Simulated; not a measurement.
Results of a calculation; reference values are marked as such.
Br IV, configuration [Ar] 3d10 4s2 4p2. Level of theory: scalar-relativistic Kohn-Sham, BLYP, spin-unpolarised, spherical densities, point nucleus (a radial shooting solver on a logarithmic mesh with Libxc functionals).

Normalised radial functions P(r) = r R(r), r in bohr:

| r | 2p | 3p |
|---|---|---|
| 0.002189 | 0.0069 | 0.0028 |
| 0.00292 | 0.0117 | 0.0047 |
| 0.003864 | 0.0196 | 0.0079 |
| 0.005153 | 0.0332 | 0.0134 |
| 0.006818 | 0.0552 | 0.0223 |
| 0.009094 | 0.0926 | 0.0374 |
| 0.01203 | 0.1516 | 0.0612 |
| 0.01605 | 0.2480 | 0.1000 |
| 0.02123 | 0.3924 | 0.1578 |
| 0.02832 | 0.6120 | 0.2450 |
| 0.03747 | 0.9096 | 0.3613 |
| 0.04998 | 1.3026 | 0.5095 |
| 0.06613 | 1.7361 | 0.6599 |
| 0.0882 | 2.1482 | 0.7688 |
| 0.1167 | 2.3819 | 0.7483 |
| 0.1557 | 2.3074 | 0.5033 |
| 0.2059 | 1.8839 | 0.0109 |
| 0.2747 | 1.2193 | -0.6583 |
| 0.3634 | 0.6037 | -1.2247 |
| 0.4847 | 0.2028 | -1.4457 |
| 0.6414 | 0.0445 | -1.2340 |
| 0.8554 | 0.0051 | -0.7691 |
| 1.132 | 0.0003 | -0.3494 |
| 1.51 | 0.0000 | -0.1036 |
| 1.997 | 0.0000 | -0.0193 |
| 2.664 | 0.0000 | -0.0018 |
| 3.525 | 0.0000 | -0.0001 |
| 4.701 | 0.0000 | 0.0000 |
| 6.221 | 0.0000 | 0.0000 |
| 8.297 | 0.0000 | 0.0000 |
| 10.98 | 0.0000 | 0.0000 |

2p: eigenvalue -1568.0 eV, 0 radial nodes, <r> = 0.165 bohr, 90 % of the charge inside 0.270 bohr. 3p: eigenvalue -211.66 eV, 1 radial node at r = 0.207 bohr, <r> = 0.564 bohr, 90 % of the charge inside 0.861 bohr.

Run time: the calculation behind this took 0.11 s of wall time on one thread (processor not recorded).
